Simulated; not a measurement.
The numbers below are computed, except where a source is named.
Polarisability of neutral radium, [Rn] 7s2, at imaginary frequency. Code: a radial shooting solver on a logarithmic mesh with Libxc functionals. Model: scalar-relativistic Kohn-Sham, exchange-only LDA, spin-polarised, spherical densities, finite nucleus; Fermi nuclear charge, rms radius 5.7211 fm. Response by self-consistent Sternheimer equations with the Hartree and adiabatic exchange-only LDA kernel, the relativistic mass of each level held fixed and spin-orbit coupling left out.

w (hartree),alpha1(iw) (bohr^3),alpha2(iw) (bohr^5)
0.00266,244.1,8439
0.0143,239.2,8250
0.0360,215.4,7349
0.0697,164.6,5504
0.118,106.2,3482
0.186,63.13,2001
0.280,37.66,1103
0.413,23.36,598.5
0.605,14.80,320.6
0.892,9.169,167.3
1.35,5.345,82.54
2.12,2.865,36.90
3.59,1.353,14.05
6.94,0.4940,4.081
17.5,0.1119,0.6855

Static values: alpha1 = 244.3 bohr^3 (36.19 angstrom^3; uncoupled 445.9), alpha2 = 8446 bohr^5, alpha3 = 286600 bohr^7. C6 = 4805, C8 = 795500, triple-dipole C9 = 836800 atomic units. One-pole (London) frequency 4 C6 / (3 alpha1^2) = 0.107 hartree, against 0.097 for minus the highest occupied eigenvalue. Recommended static value: 246 bohr^3 (Schwerdtfeger and Nagle, 2023 table).

Cost: the calculation behind this took 2 s of wall time on one thread (processor not recorded).
